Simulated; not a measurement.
All-electron atom: the vanadium ion V+ in [Ar] 3d4 (the NIST ground configuration).

All-electron calculation, non-relativistic Kohn-Sham, r2SCAN, spin-unpolarised, spherical densities, point nucleus; meta-GGA in the generalised Kohn-Sham scheme. Program: a radial shooting solver on a logarithmic mesh with Libxc functionals.

Energy parts (eV):
part                      energy
total                 -25673.354
kinetic                25650.949
electron-nucleus      -60791.982
Hartree                10692.933
exchange-correlation   -1225.254

Orbitals (lengths in bohr, moments of r in powers of bohr; r(max) is where P^2 peaks):
orbital  occ.  eigenvalue (eV)   r(max)       <r^4>
1s          2        -5349.525  0.04411  0.00009336
2s          2        -605.0499   0.2577     0.02269
2p          6        -509.4419   0.2091     0.01774
3s          2         -74.4064   0.8280       1.874
3p          6         -48.2133   0.8526       2.811
3d          4          -8.7682   0.9205       29.67

The highest occupied level is 3d at -8.768 eV. Virial ratio -V/T = 2.00087. Summed over all electrons, <r^2> = 23.36 bohr^2, which gives a Langevin (diamagnetic) susceptibility term of -18.5 x 10^-6 cm^3/mol. The electron density at the nucleus is 8174 e/bohr^3.

Timing: the run behind this took 0.12 s of wall time on one thread (processor not recorded).
